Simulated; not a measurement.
Species: Cf XXXVII. Configuration: [Kr] 4d10 4f14 5s2. Calculated with a radial shooting solver on a logarithmic mesh with Libxc functionals: non-relativistic Kohn-Sham, LB94 model potential, spin-polarised, spherical densities, point nucleus; relativity is left out, which matters for an element this heavy. Some entries of the table are withheld. Estimate them.

| orbital | occ. | eigenvalue (hartree) | <r> (bohr) | <r^2> (bohr^2) |
|---|---|---|---|---|
| 1s | 2 | -4262.323 | 0.01541 | (1) |
| 2s | 2 | -784.8270 | 0.06431 | 0.004841 |
| 2p | 6 | -762.7571 | 0.05417 | 0.003546 |
| 3s | 2 | -233.0303 | 0.1590 | 0.02876 |
| 3p | 6 | -222.0140 | 0.1504 | 0.02612 |
| 3d | 10 | -201.4075 | 0.1299 | (2) |
| 4s | 2 | (3) | 0.3325 | 0.1241 |
| 4p | 6 | -84.89792 | 0.3301 | 0.1231 |
| 4d | 10 | -75.10332 | 0.3221 | 0.1187 |
| 4f | 14 | -61.51161 | 0.3005 | 0.1038 |
| 5s | 2 | -47.10766 | 0.6051 | 0.4075 |

Answer. 
(1) 1s <r^2> (bohr^2): 0.0003172
(2) 3d <r^2> (bohr^2): 0.01961
(3) 4s eigenvalue (hartree): -90.14173

The calculation behind this needed 0.24 s of wall time on one thread (processor not recorded).
